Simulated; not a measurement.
Species: Sg0.5+. Configuration: [Rn] 5f14 6d4 7s1.5 (fractional occupations, a model configuration). Method: Dirac Kohn-Sham, BLYP, spin-unpolarised, spherical densities, point nucleus; open shells are shared between the two j in proportion to 2j + 1; computed with a radial shooting solver on a logarithmic mesh with Libxc functionals.

Unscreened Slater integrals over Kohn-Sham orbitals (hartree). Large and small components are both included.

integral,value
"F0(6d5/2,6d5/2)",0.38296
"F2(6d5/2,6d5/2)",0.19584
"F4(6d5/2,6d5/2)",0.12785
"F0(6d5/2,6d3/2)",0.39891
"F2(6d5/2,6d3/2)",0.20392
"G2(6d5/2,6d3/2)",0.20299
"G4(6d5/2,6d3/2)",0.13289
"F0(6d5/2,7s1/2)",0.33633
"G2(6d5/2,7s1/2)",0.13857
"F0(6d5/2,5f7/2)",0.49447
"F2(6d5/2,5f7/2)",0.13177
"F4(6d5/2,5f7/2)",0.063537
"G1(6d5/2,5f7/2)",0.052236
"G3(6d5/2,5f7/2)",0.042837
"G5(6d5/2,5f7/2)",0.033328
"F0(6d3/2,6d3/2)",0.41708
"F2(6d3/2,6d3/2)",0.21496
"F0(6d3/2,7s1/2)",0.34581
"G2(6d3/2,7s1/2)",0.12808
"F0(6d3/2,5f7/2)",0.53212
"F2(6d3/2,5f7/2)",0.15433
"G3(6d3/2,5f7/2)",0.054641
"G5(6d3/2,5f7/2)",0.042176
"F0(7s1/2,7s1/2)",0.30960
"F0(7s1/2,5f7/2)",0.39595
"G3(7s1/2,5f7/2)",0.017390
"F0(5f7/2,5f7/2)",1.0330
"F2(5f7/2,5f7/2)",0.51852
"F4(5f7/2,5f7/2)",0.34188
"F6(5f7/2,5f7/2)",0.25247

The calculation behind this took 0.31 s of wall time on one thread (processor not recorded).
